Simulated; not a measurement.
Coupled-cluster diagnostics for Co(OMe)2 (C₂H₆CoO₂).

Geometry of the quartet (r2SCAN-D4/def2-SVP):

```xyz
11

Co    0.004    0.017    0.036
O     0.852    1.316   -0.670
C     1.534    2.347   -1.271
H     1.027    2.685   -2.198
H     2.564    2.047   -1.549
H     1.614    3.226   -0.599
O    -0.844   -1.288    0.731
C    -1.535   -2.351    1.262
H    -1.600   -3.194    0.545
H    -2.571   -2.068    1.534
H    -1.045   -2.736    2.180
```

Correlated methods freeze 9 core orbitals; core or outer-core shells of Co are correlated, in sets that lack core-valence functions.

Geometry of the charge 0 doublet (r2SCAN-D4/def2-SVP):

```xyz
11

Co    0.006   -0.019   -0.006
O     1.171   -0.121    1.230
C     1.850   -0.221    2.421
H     1.153   -0.369    3.271
H     2.437    0.696    2.634
H     2.554   -1.077    2.420
O    -1.161    0.088   -1.239
C    -1.852    0.226   -2.420
H    -2.497    1.127   -2.414
H    -2.502   -0.651   -2.616
H    -1.160    0.321   -3.282
```

(1) Estimate the CCSD(T) correlation energy, the shares of MP2 and (T), T1 and the reference's ⟨S²⟩ for: charge 0, quartet, own geometry in def2-SVP; charge 0, doublet, own geometry in def2-SVP; charge 1, quintet, vertical in def2-SVP; and the rough time on 4 threads of AMD EPYC 9R14 on a shared host.

Results:

(1) 
```
                          state     basis  correlation (eV)  MP2 share (%)  (T) share (%)     T1  ⟨S²⟩ (pure)  wall time                                              remarks
charge 0, quartet, own geometry  def2-SVP           -27.950           92.3            2.7  0.028  3.77 (3.75)       54 s                                                    –
charge 0, doublet, own geometry  def2-SVP           -28.326           90.7            3.9  0.091  1.75 (0.75)    5.1 min  flagged by the program, large T1, spin-contaminated
    charge 1, quintet, vertical  def2-SVP           -28.546           91.0            3.7  0.042  6.04 (6.00)       56 s                                                    –
```
Customary marks for T1 are 0.02 (closed shells), 0.045 (open shells) and about 0.05 (3d metals). T1 exceeds 0.02 in 3 of 3 rows and 0.045 in 1; the higher it lies, the less the single-reference result can be trusted.
